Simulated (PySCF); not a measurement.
Correlation energy of Db⁸⁷⁺ (dubnium, charge +87)

[Ar], closed-shell 1S. Computed with PySCF 2.14 in an even-tempered Gaussian basis (16 s from 35 bohr⁻², ratio 2.5; 13 p from 45 bohr⁻², ratio 2.5; 4 d from 180 bohr⁻², ratio 2.7; 4 f from 260 bohr⁻², ratio 2.7), with the spin-free X2C one-electron Hamiltonian (Gaussian nucleus). Frozen: 1s2; 16 electrons correlated; the 18 highest virtual orbitals of each spin left out.

```
  level  correlation energy (mhartree)
   CCSD                        -793.95
    (T)                          -0.32
CCSD(T)                        -794.27
```

Diagnostics: T1 = 6.9e-05, D1 = 0.0002, largest double amplitude 0.007.

Cost of the coupled-cluster step: about 5 core-seconds, for 16 correlated electrons.

At this charge the one-electron X2C treatment keeps the bare 1/r₁₂, with no two-electron picture change or Breit term. The effect here is smaller than on the frozen 1s shell; and a scalar Hamiltonian misses the large spin-orbit splitting of the p shells, which matters for ns² → np² pairs.
